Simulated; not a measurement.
Series: Si29H36 with surface Si-H replaced by Si-Cl. All species are isolated molecules in the gas phase. Each species was relaxed from one start; no search for lower structures was made at this level.

Method: the program with PBE0-D3(BJ)/def2-SVP // PBE-D3(BJ)/def2-SVP.

```csv
species,dipole moment (D),HOMO–LUMO gap (eV),HOMO (eV)
0 of 12 monohydride sites (Si29H36 nanodot),___,5.35,___
"1 of 12 monohydride sites (Si29H35(Cl)1 nanodot, groups spread as far apart as possible)",1.53,5.26,___
"2 of 12 monohydride sites (Si29H34(Cl)2 nanodot, groups spread as far apart as possible)",1.36,5.16,-7.20
"4 of 12 monohydride sites (Si29H32(Cl)4 nanodot, groups spread as far apart as possible)",0.00,___,-7.32
"6 of 12 monohydride sites (Si29H30(Cl)6 nanodot, groups spread as far apart as possible)",1.79,4.97,-7.36
"9 of 12 monohydride sites (Si29H27(Cl)9 nanodot, groups spread as far apart as possible)",2.65,4.64,-7.35
```

What belongs in the gaps?


- 0 of 12 monohydride sites (Si29H36 nanodot), dipole moment (D): 0.00
- 0 of 12 monohydride sites (Si29H36 nanodot), HOMO (eV): -7.17
- 1 of 12 monohydride sites (Si29H35(Cl)1 nanodot, groups spread as far apart as possible), HOMO (eV): -7.18
- 4 of 12 monohydride sites (Si29H32(Cl)4 nanodot, groups spread as far apart as possible), HOMO–LUMO gap (eV): 5.17
